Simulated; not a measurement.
The numbers below are computed, except where a source is named.
Fe II, 25 electrons, occupied as [Ar] 3d5 4s2 (not the ground configuration). Code: a radial shooting solver on a logarithmic mesh with Libxc functionals. Model: scalar-relativistic Kohn-Sham, PBEsol, spin-unpolarised, spherical densities, finite nucleus; Fermi nuclear charge, rms radius 3.7377 fm.

Normalised radial functions P(r) = r R(r), r in bohr:

| r | 1s | 2s | 3s |
|---|---|---|---|
| 0.003329 | 0.8331 | 0.2538 | 0.0973 |
| 0.003813 | 0.9402 | 0.2863 | 0.1097 |
| 0.004369 | 1.0591 | 0.3223 | 0.1235 |
| 0.005006 | 1.1905 | 0.3621 | 0.1387 |
| 0.005781 | 1.3440 | 0.4084 | 0.1565 |
| 0.006623 | 1.5027 | 0.4562 | 0.1747 |
| 0.007588 | 1.6749 | 0.5077 | 0.1945 |
| 0.008693 | 1.8601 | 0.5628 | 0.2155 |
| 0.00996 | 2.0571 | 0.6209 | 0.2377 |
| 0.01141 | 2.2642 | 0.6812 | 0.2607 |
| 0.01307 | 2.4786 | 0.7426 | 0.2840 |
| 0.01498 | 2.6964 | 0.8033 | 0.3071 |
| 0.01716 | 2.9125 | 0.8612 | 0.3289 |
| 0.01966 | 3.1204 | 0.9134 | 0.3484 |
| 0.02252 | 3.3120 | 0.9563 | 0.3642 |
| 0.0258 | 3.4781 | 0.9855 | 0.3744 |
| 0.02956 | 3.6083 | 0.9959 | 0.3771 |
| 0.03387 | 3.6917 | 0.9816 | 0.3699 |
| 0.0388 | 3.7173 | 0.9364 | 0.3504 |
| 0.04446 | 3.6758 | 0.8539 | 0.3160 |
| 0.05134 | 3.5509 | 0.7197 | 0.2608 |
| 0.05882 | 3.3538 | 0.5439 | 0.1893 |
| 0.06739 | 3.0825 | 0.3185 | 0.0984 |
| 0.07721 | 2.7467 | 0.0452 | -0.0109 |
| 0.08846 | 2.3624 | -0.2699 | -0.1352 |
| 0.1013 | 1.9516 | -0.6147 | -0.2683 |
| 0.1161 | 1.5399 | -0.9711 | -0.4011 |
| 0.133 | 1.1531 | -1.3156 | -0.5211 |
| 0.1524 | 0.8135 | -1.6205 | -0.6132 |
| 0.1746 | 0.5361 | -1.8573 | -0.6611 |
| 0.2 | 0.3270 | -2.0007 | -0.6493 |
| 0.2292 | 0.1826 | -2.0336 | -0.5659 |
| 0.2626 | 0.0922 | -1.9514 | -0.4060 |
| 0.3008 | 0.0415 | -1.7647 | -0.1744 |
| 0.3447 | 0.0164 | -1.4987 | 0.1122 |
| 0.3949 | 0.0056 | -1.1897 | 0.4263 |
| 0.456 | 0.0015 | -0.8601 | 0.7489 |
| 0.5225 | 0.0003 | -0.5825 | 1.0038 |
| 0.5986 | 0.0001 | -0.3606 | 1.1760 |
| 0.6858 | 0.0000 | -0.2019 | 1.2451 |
| 0.7857 | 0.0000 | -0.1010 | 1.2086 |
| 0.9001 | 0.0000 | -0.0446 | 1.0827 |
| 1.031 | 0.0000 | -0.0171 | 0.8971 |
| 1.181 | 0.0000 | -0.0056 | 0.6869 |
| 1.354 | 0.0000 | -0.0015 | 0.4846 |
| 1.551 | 0.0000 | -0.0003 | 0.3135 |
| 1.777 | 0.0000 | -0.0001 | 0.1847 |
| 2.036 | 0.0000 | 0.0000 | 0.0983 |
| 2.332 | 0.0000 | 0.0000 | 0.0467 |
| 2.672 | 0.0000 | 0.0000 | 0.0195 |
| 3.061 | 0.0000 | 0.0000 | 0.0070 |
| 3.507 | 0.0000 | 0.0000 | 0.0022 |
| 4.05 | 0.0000 | 0.0000 | 0.0005 |
| 4.64 | 0.0000 | 0.0000 | 0.0001 |
| 5.316 | 0.0000 | 0.0000 | 0.0000 |
| 6.091 | 0.0000 | 0.0000 | 0.0000 |
| 6.978 | 0.0000 | 0.0000 | 0.0000 |
| 7.995 | 0.0000 | 0.0000 | 0.0000 |
| 9.159 | 0.0000 | 0.0000 | 0.0000 |
| 10.49 | 0.0000 | 0.0000 | 0.0000 |

1s: eigenvalue -7007.0 eV, 0 radial nodes, <r> = 0.0585 bohr, 90 % of the charge inside 0.104 bohr. 2s: eigenvalue -834.92 eV, 1 radial node at r = 0.0788 bohr, <r> = 0.267 bohr, 90 % of the charge inside 0.414 bohr. 3s: eigenvalue -108.84 eV, 2 radial nodes at r = 0.0762, 0.328 bohr, <r> = 0.806 bohr, 90 % of the charge inside 1.21 bohr.

Cost: the run behind this took 0.14 s (wall time) on one thread (processor not recorded).
